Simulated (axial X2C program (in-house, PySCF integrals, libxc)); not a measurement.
**How long does NaFr take?**

A bond scan computed with an in-house relativistic program for diatomic molecules. Basis: Fr dyall-cv3z [16s18p12d6f1g], Na dyall-cv3z [9s8p5d2f] (cores contracted in-house).

Input:
```json
{"zs": [87, 11], "q": 0, "bas": ["dyall-cv3z", "dyall-cv3z"], "levels": ["PBE0", "HF", "M06", "LDA", "PBEsol"], "cc": true, "r0": 3.78, "thr": -2.0, "nmax": 140}
```
```bash
python so2c.py task.json out
```

Keys: zs atomic numbers; q charge; bas basis sets; levels methods; cc coupled cluster on or off; r0 starting distance in Å; thr threshold in hartree for freezing inner shells (an s shell follows its p shell); nmax most natural virtual spinors. HF also brings MP2.

Hardware: 2 threads of Arm Neoverse V1 (shared host).

Wall time of one point of each curve, integrals apart:

| Hamiltonian | level | points | seconds a point |
| --- | --- | --- | --- |
| spin-free | PBE0 | 12 | 0.37 |
| spin-free | HF | 12 | 0.22 |
| spin-free | CCSD(T) (18 electrons, 140 virtuals) | 7 | 24 |
| spin-free | M06 | 12 | 0.89 |
| spin-free | LDA | 12 | 0.25 |
| spin-free | PBEsol | 12 | 0.31 |
| 2c | PBE0 | 12 | 0.54 |
| 2c | HF | 12 | 0.41 |
| 2c | CCSD(T) (18 electrons, 140 virtuals) | 7 | 27 |
| 2c | M06 | 12 | 1.1 |
| 2c | LDA | 12 | 0.29 |
| 2c | PBEsol | 12 | 0.34 |

The rest:

Search with its distance optimisation 34 s, atoms 8.4 s, whole task 480 s. Coupled cluster runs on the points near the minimum only. The program drops outer points, and coupled cluster, when its time limit (not in the input) nears; MP2, further determinants and curves that did not converge are not in the table.
